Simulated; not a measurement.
Species: a nucleus of charge 96.4 with 96 electrons. Configuration: [Rn] 5f7 6d1 7s2.

All-electron calculation, Dirac Kohn-Sham, PBE, spin-unpolarised, spherical densities, point nucleus; open shells are shared between the two j in proportion to 2j + 1. Program: a radial shooting solver on a logarithmic mesh with Libxc functionals.

Energy parts (eV):
| part | energy |
|---|---|
| total | -862851.75 |
| kinetic | 1089741.74 |
| electron-nucleus | -2257058.20 |
| Hartree | 318682.06 |
| exchange-correlation | -14217.35 |

Orbitals (lengths in bohr, moments of r in powers of bohr; <r^-3> diverges for s and p1/2):
orbital,occ.,eigenvalue (eV),<r^-3>,small-component weight
1s1/2,2,-129987.8,-,1.43e-01
2s1/2,2,-24721.78,-,3.39e-02
2p1/2,2,-23862.77,-,3.41e-02
2p3/2,4,-19016.54,41930,2.82e-02
3s1/2,2,-6339.533,-,1.17e-02
3p1/2,2,-5951.153,-,1.17e-02
3p3/2,4,-4820.625,10620,9.94e-03
3d3/2,4,-4221.465,1898,9.84e-03
3d5/2,6,-3998.732,1420,9.42e-03
4s1/2,2,-1665.477,-,4.33e-03
4p1/2,2,-1488.490,-,4.23e-03
4p3/2,4,-1186.799,2875,3.56e-03
4d3/2,4,-910.0087,487.5,3.35e-03
4d5/2,6,-855.5253,354.1,3.19e-03
4f5/2,6,-491.0740,90.02,2.85e-03
4f7/2,8,-476.3169,83.71,2.78e-03
5s1/2,2,-383.9581,-,1.46e-03
5p1/2,2,-312.9353,-,1.36e-03
5p3/2,4,-237.4450,716.4,1.12e-03
5d3/2,4,-134.1505,102.9,9.12e-04
5d5/2,6,-122.8704,73.54,8.59e-04
6s1/2,2,-60.7771,-,3.63e-04
6p1/2,2,-39.5945,-,2.92e-04
6p3/2,4,-27.1257,111.3,2.13e-04
5f5/2,3,-12.2075,9.625,4.42e-04
5f7/2,4,-10.7109,8.685,4.21e-04
7s1/2,2,-7.0391,-,4.64e-05
6d3/2,0.4,-5.2997,6.829,8.19e-05
6d5/2,0.6,-4.5906,4.448,7.08e-05

The highest occupied level is 6d5/2 at -4.591 eV. Summed over all electrons, <r^2> = 89.06 bohr^2, which gives a Langevin (diamagnetic) susceptibility term of -70.5 x 10^-6 cm^3/mol. The density falls to 0.001 e/bohr^3 at r = 5.03 bohr.

Time and hardware: the calculation behind this needed 0.26 s of wall time on one thread (processor not recorded).
